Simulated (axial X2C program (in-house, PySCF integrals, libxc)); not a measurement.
**Photoelectron levels of RgF by EOM-IP-CCSD**

Computed with an in-house all-electron X2C program for linear molecules (integrals from PySCF): two-component X2C with atomic mean-field Coulomb and Gaunt terms, Gaussian nuclei, basis Rg dyall-cv3z, F dyall-av3z with contracted cores.

R = 1.900 Å (near the PBE0 minimum at charge 0 of the determinant lowest at the starting distance; the state shown can have its own minimum elsewhere).

Hartree–Fock spinors of RgF (one of each Kramers pair; a window near the gap, which can cut inner shells):

| ω | occupied | ε (eV) | character |
| --- | --- | --- | --- |
| 1/2 | yes | -17.56 | 81% F p, 12% Rg d, 3% Rg s |
| 3/2 | yes | -15.06 | 90% Rg d, 9% F p |
| 1/2 | yes | -14.54 | 61% Rg d, 26% F p, 8% Rg s |
| 5/2 | yes | -12.12 | 100% Rg d |
| 3/2 | yes | -11.97 | 87% Rg d, 9% F p |
| 1/2 | yes | -11.86 | 54% Rg s, 25% Rg d, 9% F p |
| 1/2 | no | -0.31 | 45% Rg d, 37% Rg p, 8% Rg s |
| 1/2 | no | 0.87 | 88% Rg p, 6% F p, 3% Rg d |
| 3/2 | no | 1.19 | 94% Rg p, 4% F p |
| 1/2 | no | 1.77 | 84% Rg p, 8% Rg d, 2% F p |
| 1/2 | no | 2.62 | 55% Rg s, 19% F p, 18% Rg p |
| 1/2 | no | 3.37 | 76% Rg p, 8% Rg s, 8% F p |

Vertical ionisation energies of RgF to the states of RgF⁺:

```
Ω of RgF⁺  vertical IE (eV)  above lowest (cm⁻¹)                  ionised spinor  one-hole weight
      3/2            11.400                    0  61% Rg dπ, 17% F pπ, 17% Rg dδ             0.94
      5/2            11.755                 2864                      100% Rg dδ             0.94
```

This point took 30 s on 1 thread of Arm Neoverse N1 (shared host).

Reference electrons by ω block (each with its −ω partner): 1/2: 32, 3/2: 18, 5/2: 8, 7/2: 2. 18 electrons of RgF correlated (inner shells frozen), 90 natural virtual spinors (a truncated set); levels can be off by some tenths of an eV. Roots sought by Ω: (1/2: 4, 3/2: 3, 5/2: 1); the list ends where they run out and leaves out roots under 60 % one-particle weight. The solver can skip a root, and states that need a further excitation, which the method places far too high, are missing though they may lie low or lowest. T1 of the reference 0.024 (Lee–Taylor). Number of frozen shells: Rg 6 s, 5 p, 3 d, 2 f; F 1 s.
